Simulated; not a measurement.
Input for In(H)2(F)(HOMe) (CH6FInO), SMILES OC.[F][InH2] (of its parts, which are bonded in the computed structure), neutral, multiplicity 1, PBE-D3(BJ)/def2-SVP.

Input:
```yaml
crystal:
  periodic: [false, false, false]
  atoms:
    - {symbol: In, position_ang: [0.65064619, -0.02539332, 0.36503481]}
    - {symbol: H, position_ang: [0.32174735, -1.52834253, 1.12382080]}
    - {symbol: H, position_ang: [1.98835888, 0.84286981, -0.24861401]}
    - {symbol: F, position_ang: [-0.87150035, 1.27380779, 0.79222603]}
    - {symbol: C, position_ang: [-1.86093832, -1.04859373, -1.58345947]}
    - {symbol: O, position_ang: [-0.94382706, 0.01096566, -1.33715802]}
    - {symbol: H, position_ang: [-2.19245034, -1.53649495, -0.64993754]}
    - {symbol: H, position_ang: [-1.35607920, -1.79436870, -2.21284685]}
    - {symbol: H, position_ang: [-2.74229397, -0.67245762, -2.12786514]}
    - {symbol: H, position_ang: [-1.34119625, 0.67263398, -0.70327626]}
basis:
  gaussian:
    orbitals: def2-SVP
hamiltonian:
  xc: pbe
  dispersion: d3bj
relax: {f_tol: 0.002, max_steps: 200}
```

Log of the run:

```
WARN dft: RAYON_NUM_THREADS=1 ignored (pool sized by the plan → 1); use --threads N
Functional definition: PBE
integrals: 0.04 GiB planned
1113 factors; their error is unknown
mean field: 0.25 GiB planned
mean field evaluation 1: about -11054.6725 eV, gradient 6.0e1 eV
mean field evaluation 2: about -11023.8882 eV, gradient 1.4e2 eV
mean field evaluation 4: about -11061.7146 eV, gradient 1.0e1 eV
mean field evaluation 8: about -11061.9107 eV, gradient 2.3e-1 eV
mean field evaluation 16: about -11061.8767 eV, gradient 4.0e-5 eV
mean field -11061.87669004 eV, -406.5164703495 hartree, gradient 4.0e-5 eV, S^2 0.000000; 0 other end points of the search recorded, 0 dependent functions left out
the calculation of the forces begins
reference -11061.87674186 eV, -406.5164722541 hartree; 25, 25 occupied and 73, 73 virtual orbitals, 1113 factors
relax step   1: F+E_penalty+E_count = -11062.03478889 eV  Δ(F+E_penalty+E_count) = +0.000e0 eV  max|allowed force component| = 3.984e-1 eV/Å  Δτ_max = 0.0000 Å  (26 SCF iters, accepted)
these checks for a lower state are left out or cut short: starts, cluster_reference, orbital_swaps, neighbouring_geometries, increment
integrals: 0.04 GiB planned
1113 factors; their error is unknown
mean field: 0.25 GiB planned
mean field -11061.89310679 eV, -406.5170736540 hartree, gradient 1.5e-5 eV, S^2 0.000000; 0 other end points of the search recorded, 0 dependent functions left out
the calculation of the forces begins
reference -11061.89315851 eV, -406.5170755547 hartree; 25, 25 occupied and 73, 73 virtual orbitals, 1113 factors
relax step   2: F+E_penalty+E_count = -11062.05014570 eV  Δ(F+E_penalty+E_count) = -1.536e-2 eV  max|allowed force component| = 1.452e-1 eV/Å  Δτ_max = 0.0286 Å  (28 SCF iters, accepted)
these checks for a lower state are left out or cut short: starts, cluster_reference, orbital_swaps, neighbouring_geometries, increment
integrals: 0.04 GiB planned
1113 factors; their error is unknown
mean field: 0.25 GiB planned
mean field -11061.89493092 eV, -406.5171406898 hartree, gradient 1.3e-5 eV, S^2 0.000000; 0 other end points of the search recorded, 0 dependent functions left out
the calculation of the forces begins
reference -11061.89498264 eV, -406.5171425904 hartree; 25, 25 occupied and 73, 73 virtual orbitals, 1113 factors
relax step   3: F+E_penalty+E_count = -11062.05198877 eV  Δ(F+E_penalty+E_count) = -1.843e-3 eV  max|allowed force component| = 7.043e-2 eV/Å  Δτ_max = 0.0099 Å  (29 SCF iters, accepted)
these checks for a lower state are left out or cut short: starts, cluster_reference, orbital_swaps, neighbouring_geometries, increment
integrals: 0.04 GiB planned
1113 factors; their error is unknown
mean field: 0.25 GiB planned
mean field evaluation 32: about -11061.9256 eV, gradient 6.0e-1 eV
mean field -11061.89470892 eV, -406.5171325311 hartree, gradient 1.3e-5 eV, S^2 0.000000; 0 other end points of the search recorded, 0 dependent functions left out
the calculation of the forces begins
reference -11061.89476065 eV, -406.5171344323 hartree; 25, 25 occupied and 73, 73 virtual orbitals, 1113 factors
relax step   4: F+E_penalty+E_count = -11062.05190472 eV  Δ(F+E_penalty+E_count) = +8.404e-5 eV  max|allowed force component| = 7.954e-2 eV/Å  Δτ_max = 0.0161 Å  (29 SCF iters, rejected (line search))
these checks for a lower state are left out or cut short: starts, cluster_reference, orbital_swaps, neighbouring_geometries, increment
integrals: 0.04 GiB planned
1113 factors; their error is unknown
mean field: 0.25 GiB planned
mean field -11061.89555590 eV, -406.5171636572 hartree, gradient 1.2e-5 eV, S^2 0.000000; 0 other end points of the search recorded, 0 dependent functions left out
the calculation of the forces begins
reference -11061.89560760 eV, -406.5171655572 hartree; 25, 25 occupied and 73, 73 virtual orbitals, 1113 factors
relax step   5: F+E_penalty+E_count = -11062.05268061 eV  Δ(F+E_penalty+E_count) = -6.918e-4 eV  max|allowed force component| = 4.315e-2 eV/Å  Δτ_max = 0.0078 Å  (30 SCF iters, accepted)
these checks for a lower state are left out or cut short: starts, cluster_reference, orbital_swaps, neighbouring_geometries, increment
integrals: 0.04 GiB planned
1113 factors; their error is unknown
mean field: 0.25 GiB planned
mean field -11061.89625607 eV, -406.5171893879 hartree, gradient 1.3e-5 eV, S^2 0.000000; 0 other end points of the search recorded, 0 dependent functions left out
the calculation of the forces begins
reference -11061.89630774 eV, -406.5171912867 hartree; 25, 25 occupied and 73, 73 virtual orbitals, 1113 factors
relax step   6: F+E_penalty+E_count = -11062.05370534 eV  Δ(F+E_penalty+E_count) = -1.025e-3 eV  max|allowed force component| = 2.194e-2 eV/Å  Δτ_max = 0.0255 Å  (30 SCF iters, accepted)
these checks for a lower state are left out or cut short: starts, cluster_reference, orbital_swaps, neighbouring_geometries, increment
integrals: 0.04 GiB planned
1113 factors; their error is unknown
mean field: 0.25 GiB planned
mean field -11061.89628401 eV, -406.5171904147 hartree, gradient 1.7e-5 eV, S^2 0.000000; 0 other end points of the search recorded, 0 dependent functions left out
the calculation of the forces begins
reference -11061.89633567 eV, -406.5171923134 hartree; 25, 25 occupied and 73, 73 virtual orbitals, 1113 factors
relax step   7: F+E_penalty+E_count = -11062.05380083 eV  Δ(F+E_penalty+E_count) = -9.550e-5 eV  max|allowed force component| = 7.141e-3 eV/Å  Δτ_max = 0.0052 Å  (23 SCF iters, accepted)
these checks for a lower state are left out or cut short: starts, cluster_reference, orbital_swaps, neighbouring_geometries, increment
integrals: 0.04 GiB planned
1113 factors; their error is unknown
mean field: 0.25 GiB planned
mean field evaluation 64: about -11061.8962 eV, gradient 1.5e-5 eV
mean field -11061.89620410 eV, -406.5171874779 hartree, gradient 1.5e-5 eV, S^2 0.000000; 0 other end points of the search recorded, 0 dependent functions left out
the calculation of the forces begins
reference -11061.89625575 eV, -406.5171893763 hartree; 25, 25 occupied and 73, 73 virtual orbitals, 1113 factors
relax step   8: F+E_penalty+E_count = -11062.05384937 eV  Δ(F+E_penalty+E_count) = -4.854e-5 eV  max|allowed force component| = 1.341e-2 eV/Å  Δτ_max = 0.0118 Å  (29 SCF iters, accepted)
these checks for a lower state are left out or cut short: starts, cluster_reference, orbital_swaps, neighbouring_geometries, increment
integrals: 0.04 GiB planned
1113 factors; their error is unknown
mean field: 0.25 GiB planned
mean field -11061.89623292 eV, -406.5171885371 hartree, gradient 1.8e-5 eV, S^2 0.000000; 0 other end points of the search recorded, 0 dependent functions left out
the calculation of the forces begins
reference -11061.89628457 eV, -406.5171904354 hartree; 25, 25 occupied and 73, 73 virtual orbitals, 1113 factors
relax step   9: F+E_penalty+E_count = -11062.05387080 eV  Δ(F+E_penalty+E_count) = -2.143e-5 eV  max|allowed force component| = 4.175e-3 eV/Å  Δτ_max = 0.0031 Å  (22 SCF iters, accepted)
these checks for a lower state are left out or cut short: starts, cluster_reference, orbital_swaps, neighbouring_geometries, increment
integrals: 0.04 GiB planned
1113 factors; their error is unknown
mean field: 0.25 GiB planned
mean field -11061.89629716 eV, -406.5171908979 hartree, gradient 1.7e-5 eV, S^2 0.000000; 0 other end points of the search recorded, 0 dependent functions left out
the calculation of the forces begins
reference -11061.89634881 eV, -406.5171927961 hartree; 25, 25 occupied and 73, 73 virtual orbitals, 1113 factors
relax step  10: F+E_penalty+E_count = -11062.05388003 eV  Δ(F+E_penalty+E_count) = -9.230e-6 eV  max|allowed force component| = 4.319e-3 eV/Å  Δτ_max = 0.0070 Å  (24 SCF iters, accepted)
these checks for a lower state are left out or cut short: starts, cluster_reference, orbital_swaps, neighbouring_geometries, increment
integrals: 0.04 GiB planned
1113 factors; their error is unknown
mean field: 0.25 GiB planned
mean field -11061.89626854 eV, -406.5171898464 hartree, gradient 1.7e-5 eV, S^2 0.000000; 0 other end points of the search recorded, 0 dependent functions left out
the calculation of the forces begins
reference -11061.89632019 eV, -406.5171917443 hartree; 25, 25 occupied and 73, 73 virtual orbitals, 1113 factors
relax step  11: F+E_penalty+E_count = -11062.05388260 eV  Δ(F+E_penalty+E_count) = -2.568e-6 eV  max|allowed force component| = 2.776e-3 eV/Å  Δτ_max = 0.0036 Å  (23 SCF iters, accepted)
these checks for a lower state are left out or cut short: starts, cluster_reference, orbital_swaps, neighbouring_geometries, increment
integrals: 0.04 GiB planned
1113 factors; their error is unknown
mean field: 0.25 GiB planned
mean field -11061.89627991 eV, -406.5171902641 hartree, gradient 8.4e-6 eV, S^2 0.000000; 0 other end points of the search recorded, 0 dependent functions left out
the calculation of the forces begins
reference -11061.89633156 eV, -406.5171921621 hartree; 25, 25 occupied and 73, 73 virtual orbitals, 1113 factors
relax step  12: F+E_penalty+E_count = -11062.05388430 eV  Δ(F+E_penalty+E_count) = -1.704e-6 eV  max|allowed force component| = 9.759e-4 eV/Å  Δτ_max = 0.0011 Å  (21 SCF iters, accepted)
integrals: 0.04 GiB planned
1113 factors; their error is unknown
mean field: 0.25 GiB planned
mean field evaluation 96: about -11061.8827 eV, gradient 4.9e0 eV
mean field -11061.89627991 eV, -406.5171902641 hartree, gradient 8.3e-6 eV, S^2 0.000000; 1 other end points of the search recorded, 0 dependent functions left out
the calculation of the forces begins
reference -11061.89633156 eV, -406.5171921621 hartree; 25, 25 occupied and 73, 73 virtual orbitals, 1113 factors
Total energy: -11062.05393595 eV, -406.5229840166 hartree
Atom 0 at     0.660384    -0.031462     0.372979 Å, force    -0.000203     0.000639     0.000907 eV/Å
Atom 1 at     0.300514    -1.535253     1.147094 Å, force     0.000132    -0.000404    -0.000279 eV/Å
Atom 2 at     2.013575     0.853178    -0.221898 Å, force    -0.000208    -0.000168    -0.000342 eV/Å
Atom 3 at    -0.901469     1.283355     0.750321 Å, force     0.000189    -0.000501    -0.000976 eV/Å
Atom 4 at    -1.860224    -1.048123    -1.584999 Å, force    -0.000401    -0.000012     0.000229 eV/Å
Atom 5 at    -0.935878     0.016743    -1.369256 Å, force     0.000115     0.000517     0.000783 eV/Å
Atom 6 at    -2.143660    -1.566659    -0.641644 Å, force    -0.000006    -0.000174    -0.000158 eV/Å
Atom 7 at    -1.386097    -1.785630    -2.261367 Å, force    -0.000007     0.000132     0.000071 eV/Å
Atom 8 at    -2.781676    -0.669789    -2.076650 Å, force     0.000163    -0.000120    -0.000116 eV/Å
Atom 9 at    -1.313003     0.678266    -0.696656 Å, force     0.000225     0.000092    -0.000120 eV/Å
Dipole moment:    -0.022405    -0.474556    -0.242723 e Å
```

Self-consistency was reached.

Cost: about 22 core-seconds (a rough figure).
